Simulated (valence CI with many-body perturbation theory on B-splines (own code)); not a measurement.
# E1 line list for Bh⁴³⁺

Calculated by configuration interaction combined with many-body perturbation theory (CI+MBPT): four valence electrons over a frozen Dirac-Fock core [Kr] 4d10 4f14, a basis of 11 s, 11 p, 9 d, 7 f, 5 g, 2 h, 1 i functions for each j, with the one-electron correlation potential Σ1, the two-electron term Σ2, the three-electron term Σ3, Breit, model QED; selected CI, second order for the rest (own B-spline code, finite nucleus).

No measured spectrum was set against this ion. As an estimate, large intervals hold to a few tenths of a per cent, small ones and those within an open d or f shell to about a per cent. The list stops below the first excitations out of the core. The start configuration was taken from a lighter ion of the sequence.

Lines 1 to 5 of 5 in falling wavelength, among levels below 330.30 eV, chosen from the strongest by gf and those to the six lowest levels. Wavelengths and rates use the calculated energies. Electric multipoles are in the length gauge, E1 and E2 with the static RPA response of the core. Weak lines are less certain than strong ones. Lines between different terms over intervals too small for the method are left out, as are lines whose strength nearly cancels.

Levels are named by their leading jj configuration (3d3/2^4 stands for four electrons in 3d with j = 3/2), which in mixed levels can hold well under half, so a name can repeat and another be missing.

```tsv
λ vac (Å)	Upper	Lower	A (s⁻¹)	S (a.u.)
127.6	(5s 5p1/2^2 5p3/2) J=2	(5s^2 5p1/2 5p3/2) J=2	2.00e+10	1.03e-01
123.5	(5s 5p1/2^2 5p3/2) J=2	(5s^2 5p1/2 5p3/2) J=1	2.15e+10	1.00e-01
114.6	(5s 5p1/2^2 5p3/2) J=1	(5s^2 5p1/2 5p3/2) J=2	5.89e+10	1.31e-01
111.2	(5s 5p1/2^2 5p3/2) J=1	(5s^2 5p1/2 5p3/2) J=1	1.61e+10	3.29e-02
40.62	(5s 5p1/2^2 5p3/2) J=1	(5s^2 5p1/2^2) J=0	1.67e+12	1.66e-01
```

Timing: the run behind this needed 84 s of wall time on one thread of Arm Neoverse V2. The host was shared with other jobs, which can slow a run.
